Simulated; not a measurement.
Problem. The table gives one normalised radial function P(r) = r R(r) of Db in [Rn] 5f14 6d1 7s2 7p2 (r in bohr). Method: scalar-relativistic Kohn-Sham, PBE, spin-unpolarised, spherical densities, finite nucleus; Fermi nuclear charge, rms radius 5.96 fm (estimated from 0.836 A^(1/3) + 0.57 fm); computed with a radial shooting solver on a logarithmic mesh with Libxc functionals.

r,P
0.002078,0.0000
0.002885,0.0000
0.004005,0.0000
0.00556,0.0000
0.007718,0.0001
0.01063,0.0004
0.01475,0.0014
0.02048,0.0042
0.02843,0.0124
0.03947,0.0343
0.05479,0.0867
0.07606,0.1945
0.1056,0.3715
0.1466,0.5681
0.2019,0.6233
0.2802,0.3361
0.389,-0.3063
0.54,-0.9482
0.7496,-1.1563
1.041,-0.9108
1.445,-0.5164
2.005,-0.2134
2.784,-0.0620
3.834,-0.0121
5.322,-0.0012
7.387,-0.0001
10.26,0.0000
14.24,0.0000

Which n and l does it have? It may be an empty orbital.

Solution. n = 5, l = 3: the number of nodes gives n - l - 1 = 1, the rise at small r (about r^(l+1), flatter next to the nucleus through relativity) gives l, and the extent must fit the shell. The curve is that of 5f. 5f: eigenvalue -29.900 eV, 1 radial node at r = 0.338 bohr, <r> = 0.896 bohr, 90 % of the charge inside 1.39 bohr.

The calculation behind this took 0.42 s of wall time on one thread (processor not recorded).
